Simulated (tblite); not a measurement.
Compound: C10H7OP.
Geometry (GFN2-xTB, Å), atoms numbered from 1 in this order:
```xyz
19
C10H7OP angstrom
O      3.0707   -1.5504   -0.4487
C      2.8717   -0.3623   -0.5215
C      1.6260    0.3830   -0.3526
P      1.9012    2.0850   -0.5708
C      0.2918    2.7273   -0.3214
C     -0.8046    1.9747   -0.0351
C     -0.8099    0.5669    0.1023
C     -2.0302   -0.0736    0.4015
C     -2.1060   -1.4309    0.5459
C     -0.9499   -2.2059    0.3956
C      0.2516   -1.6171    0.1064
C      0.3686   -0.2185   -0.0510
H      3.7175    0.3269   -0.7477
H      0.1858    3.8018   -0.4051
H     -1.7563    2.4753    0.1011
H     -2.9143    0.5381    0.5155
H     -3.0482   -1.9065    0.7746
H     -1.0083   -3.2784    0.5093
H      1.1327   -2.2261   -0.0056
```

Method: GFN2-xTB as coded in tblite; computed harmonic values from a numerical Hessian at the method's own geometry, unscaled. Errors from tens to a few hundred cm⁻¹ against measured bands are possible. One conformer, not necessarily the lowest.

Harmonic wavenumbers (cm⁻¹): 45.3, 110.9, 138.5, 206.4, 219.3, 341.6, 349.2, 350.1, 352.2, 420.6, 472.1, 505.7, 536.2, 564.0, 671.5, 698.3, 705.9, 752.9, 799.2, 806.8, 860.2, 880.0, 907.3, 913.9, 923.9, 932.6, 1019.0, 1085.5, 1098.0, 1159.0, 1180.0, 1186.4, 1221.3, 1257.4, 1311.3, 1351.3, 1384.5, 1406.0, 1418.9, 1451.0, 1508.0, 1556.1, 1600.6, 1727.9, 2684.2, 3032.0, 3046.4, 3069.3, 3081.6, 3092.2, 3132.7.

A = 1208, B = 856.2, C = 501.0 MHz; mass 174.023 u (most abundant isotopes); point group Cs, symmetry number 1.

**Question.** Zero-point energy?

**Answer.** Half the sum of the wavenumbers: 29763 cm⁻¹ = 356.04 kJ/mol.

**Question.** Entropy at 298.15 K, 1 bar (ideal gas, RRHO, classical rotation)?

**Answer.** Translation 173.20, rotation 128.90, vibration 109.60: S = 411.7 J/(mol K).

**Question.** And Cp and H(298.15 K) − H(0)?

**Answer.** Cp = 168.97 J/(mol K), of which vibrations give 135.71 (their classical limit is 51 R = 424.0); H(298.15 K) − H(0) = 28.40 kJ/mol without the zero-point energy, 18.49 from vibrations.

**Question.** Which modes carry the vibrational entropy at 298.15 K?

**Answer.** 45.3 cm⁻¹: 20.97; 110.9 cm⁻¹: 13.61; 138.5 cm⁻¹: 11.82; 206.4 cm⁻¹: 8.68; 219.3 cm⁻¹: 8.22; 341.6 cm⁻¹: 5.04 J/(mol K); the other 45 give 41.25 together.

**Question.** How do the functions run with temperature in this model?

**Answer.** 
```csv
T (K),S (J/(mol K)),Cp (J/(mol K)),H − H(0) (kJ/mol),G − H(0) (kJ/mol),ln q(vib)
50,251.9,48.4,1.97,-10.63,0.38
100,291.9,69.8,4.91,-24.28,1.24
373.15,453.6,205.0,42.45,-126.80,7.64
500,520.9,255.8,71.82,-188.66,10.98
750,638.4,322.1,144.81,-334.01,17.54
1000,737.0,361.7,230.67,-506.29,23.72
```

q(vib) and H(0) count from the zero-point level.

Hindered rotation and anharmonicity are outside this model. Other conformers, if any are populated, would add a mixing term that is left out.

The run took 0.98 s on an Arm Neoverse V1 with one thread, no GPU, shared host. This covers the Hessian and the dipole derivatives.
